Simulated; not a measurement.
An elementary step

Start structure (Si₂H₄Cl₄, closed shell), relaxed at PBE0-D4/def2-TZVP:

```csv
atom,x (Å),y (Å),z (Å)
Si1,-1.0377,-0.0755,-0.9432
Si2,0.4266,-1.1724,0.5052
Cl3,-0.7619,-0.7090,-2.8637
Cl4,-2.9767,-0.4318,-0.4153
Cl5,-0.7724,1.9679,-0.9353
H6,1.0385,2.3804,0.7136
Cl7,1.9689,2.2538,1.5904
H8,0.1238,-2.6205,0.3777
H9,1.8187,-0.8891,0.0826
H10,0.1721,-0.7037,1.8880
```

The step: Si₂H₃Cl₃ ([SiH3][Si]([Cl])([Cl])[Cl]) + HCl → SiHCl₃ ([Cl][SiH]([Cl])[Cl]) + SiH₃Cl ([SiH3][Cl]); bonds formed: Si1–H6, Si2–Cl7; bonds broken: Si1–Si2, H6–Cl7. Computed with an electronic-structure code (basis: def2-TZVPP and def2-QZVPP); correlated methods freeze the cores. Extrapolation: Hartree–Fock as exp(−7.88 √X), correlation as X^−2.97. Energies below are by CCSD(T) at an estimated basis limit (MP2 extrapolated from triple and quadruple zeta, plus CCSD(T) − MP2 in triple zeta).

Problem. What are the electronic barrier and the energy of the step, from the start structure to the end structure? (An estimate is asked for; the value comes from the calculation.)

Solution. By the calculation: Barrier 189.2 kJ/mol; step energy -90.3 kJ/mol (downhill); reverse barrier, their difference, 279.5 kJ/mol. Barrier and step energy count from the start structure, the reverse barrier from the end structure.

The saddle point: One imaginary mode of 965i cm⁻¹.
```
   pair  start (Å)  saddle (Å)  end (Å)
 Si1–H6       3.62        1.78     1.47
Si2–Cl7       3.91        2.54     2.06
Si1–Si2       2.33        2.60     4.59
 H6–Cl7       1.28        1.69     3.24
```

Zero-point energy (harmonic, PBE0-D4): ZPE is 101.5 kJ/mol at the start and 99.8 kJ/mol at the saddle, so the barrier goes from 189.2 to 187.5 kJ/mol.

The T1 diagnostic stays at or below 0.012. The end structure is not quite a true minimum (one mode of 39i cm⁻¹).

Labels in which every atom is bracketed show which atoms are joined, not bond orders.

For scale, one of the runs: CCSD(T)/def2-TZVPP, 308 basis functions, launched by `dft run in.yaml --threads 2 --pin off --events-out ev --progress --plain --max-ram 32768MiB --backend cuda --devices 0, --max-vram 18GiB`. Hardware: 2 CPU threads of an AMD EPYC 7R13 and a share of one NVIDIA H100, shared host. Wall time 18 s; peak host memory 0.85 GiB.
